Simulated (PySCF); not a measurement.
C₄H₅NS. Atoms are numbered in the order given.

```xyz
11

C     -0.1798    -2.4503     0.0000
C     -0.0322    -0.9584     0.0000
C     -1.0698    -0.0398     0.0000
S     -0.4504     1.5761     0.0000
C      1.1684     0.9081     0.0000
N      1.2295    -0.3974     0.0000
H     -1.2432    -2.7540     0.0000
H      0.3139    -2.8902    -0.8907
H      0.3139    -2.8902     0.8907
H     -2.1491    -0.2329     0.0000
H      2.0441     1.5744     0.0000
```

Geometry: PBE-D3(BJ)/def2-SVP.

The numbers are results of PySCF with PBE/def2-TZVP, not measurements.

ESP charges are fitted to the potential on shells at 1.4 to 2.0 van der Waals radii. Atomic charges (e):

```tsv
atom	meta-Löwdin	Löwdin	IAO	Mulliken	ESP fit
C1	-0.35	-0.27	-0.43	-0.36	-0.88
C2	0.09	-0.31	0.10	0.06	0.68
C3	-0.31	-0.40	-0.36	-0.15	-0.45
S4	0.27	0.67	0.32	0.03	0.03
C5	-0.14	-0.47	-0.17	-0.07	0.02
N6	-0.24	0.12	-0.27	-0.17	-0.49
H7	0.12	0.13	0.15	0.12	0.21
H8	0.13	0.14	0.16	0.13	0.24
H9	0.13	0.14	0.16	0.13	0.24
H10	0.14	0.13	0.17	0.14	0.23
H11	0.14	0.13	0.17	0.14	0.17
```

Give the Mayer and Wiberg (Löwdin basis) orders of the bonds. (Estimate from the structure and the level; the computed values follow.)


```
bond    Mayer  Wiberg
------  -----  ------
C1–C2    0.97    1.27
C2–C3    1.64    1.71
C3–S4    1.23    1.57
S4–C5    1.27    1.59
C2–N6    1.27    1.51
C5–N6    1.68    2.03
C1–H7    0.98    0.89
C1–H8    0.95    0.89
C1–H9    0.95    0.89
C3–H10   0.92    0.88
C5–H11   0.93    0.89
```
